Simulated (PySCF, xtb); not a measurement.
2,2-difluorooxete (C₃H₂F₂O), SMILES FC1(F)C=CO1.

GFN2-xTB (xtb) at its own geometry gives an orbital gap of 4.62 eV and a dipole moment of 3.30 D.

Coordinates come from a B3LYP-D3(BJ)/def2-SVP optimisation.

Problem. What does PBE/def2-TZVP run with PySCF give? (The exact figures need the calculation; the answer reports its results.)

Solution. gap 4.40 eV (levels -6.10 and -1.70 eV), dipole 2.44 D.
